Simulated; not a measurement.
Coupled-cluster diagnostics for the cluster CoCl2 (the lowest doublet isomer of a short search).

Geometry of the doublet (PBE0-D4/def2-TZVP):

```xyz
3

Co   -0.002    0.004   -0.001
Cl    1.445    1.081    1.034
Cl   -1.442   -1.085   -1.033
```

Correlated methods freeze 15 core orbitals; core or outer-core shells of Co are correlated, in sets that lack core-valence functions. In CCSD on the charge 0 sextet the largest single amplitude is 0.22, so its Hartree–Fock determinant may place the open shell otherwise than the density functionals do. The geometry of the doublet was relaxed on an unsound state (⟨S²⟩ 1.76, where a pure state has 0.75). At PBE0-D4/def2-TZVP a triplet of charge 1 lies 2.35 eV below the restricted singlet at the same geometry. That triplet is doubtful there (⟨S²⟩ 3.02, where a pure state has 2.00). The structure comes from a short search, and lower isomers may exist.

Geometry of the charge 0 quartet (PBE0-D4/def2-TZVP):

```xyz
3

Co    0.001    0.002    0.001
Cl    1.559   -0.497   -1.299
Cl   -1.560    0.495    1.298
```

Geometry of the charge 0 sextet (PBE0-D4/def2-TZVP):

```xyz
3

Co    0.230    0.599   -0.628
Cl   -1.631    0.361    0.389
Cl    1.402   -0.960    0.238
```

Q: Estimate the CCSD(T) correlation energy, the shares of MP2 and (T), T1 and the reference's ⟨S²⟩ for: charge 0, doublet, own geometry in def2-TZVPP; charge 0, quartet, own geometry in def2-TZVPP; charge 0, sextet, own geometry in def2-TZVPP; charge 1, singlet, vertical in def2-TZVPP; and the rough time on 4 threads of Arm Neoverse V1 on a shared host.

A: 
```tsv
state	basis	correlation (eV)	MP2 share (%)	(T) share (%)	T1	⟨S²⟩ (pure)	wall time	remarks
charge 0, doublet, own geometry	def2-TZVPP	-28.275	93.7	4.0	0.031	1.76 (0.75)	2 min	flagged by the program, spin-contaminated (⟨S²⟩ 1.76)
charge 0, quartet, own geometry	def2-TZVPP	-27.687	95.1	3.4	0.028	3.76 (3.75)	19 s	–
charge 0, sextet, own geometry	def2-TZVPP	-27.925	91.0	4.6	0.064	8.77 (8.75)	23 s	large T1 (0.064)
charge 1, singlet, vertical	def2-TZVPP	-31.267	90.1	6.9	0.114	0.00 (0.00)	72 s	large T1 (0.114), restricted SCF unstable
```
Customary marks for T1 are 0.02 (closed shells), 0.045 (open shells) and about 0.05 (3d metals). T1 exceeds 0.02 in 4 of 4 rows and 0.045 in 2; the higher it lies, the less the single-reference result can be trusted.
